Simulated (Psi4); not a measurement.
The aim was a calculation of OSn, charge -1, doublet, geometry from GFN2-xTB (such geometries of metal compounds can be far from the true shape) (a state made from the parent by changing its charge; the spin is typed, not shown lowest) (core potentials on Sn) (a gas-phase anion, which may not be bound at this level) with B3LYP/def2-SVP (Psi4).

Psi4 was given this input:
```
memory 2 GB

molecule mol {
-1 2
Sn   -0.000000   -0.000000   -0.266800
O     0.000000    0.000000    1.667501
}

set {
  basis def2-svp
  reference uks
}

energy('b3lpy')
print_variables()
```

Output, abridged:

```
Traceback (most recent call last):
  File "psi4", line 375, in <module>
  File "<string>", line 23, in <module>
  File "site-packages/psi4/driver/driver.py", line 461, in energy
  File "site-packages/psi4/driver/task_planner.py", line 255, in task_planner
  File "site-packages/psi4/driver/driver_util.py", line 222, in negotiate_derivative_type
  File "site-packages/psi4/driver/driver_util.py", line 358, in highest_analytic_derivative_available

psi4.driver.p4util.exceptions.MissingMethodError: Method=b3lpy is not available for any derivative level. Did you mean? b3lyp b3lyps b3lyp5

Printing out the relevant lines from the Psithon --> Python processed input file:
    O     0.000000    0.000000    1.667501
    ""","mol")
    core.IO.set_default_namespace("mol")
    core.set_global_option("BASIS", "def2-svp")
    core.set_global_option("REFERENCE", "uks")
--> energy('b3lpy')
    print_variables()

!----------------------------------------------------------------------------------!
!                                                                                  !
!  Method=b3lpy is not available for any derivative level. Did you mean? b3lyp     !
!     b3lyps b3lyp5                                                                !
!                                                                                  !
!----------------------------------------------------------------------------------!
```

Question: What went wrong, and how is it mended?

Answer: The functional is misspelt as b3lpy. The program stops before any SCF cycle: `psi4.driver.p4util.exceptions.MissingMethodError: Method=b3lpy is not available for any derivative level. Did you mean? b3lyp b3lyps b3lyp5`. Mend: type b3lyp.
```diff
-energy('b3lpy')
+energy('b3lyp')
 print_variables()
```
The mended run converges to -289.51927 Eh.
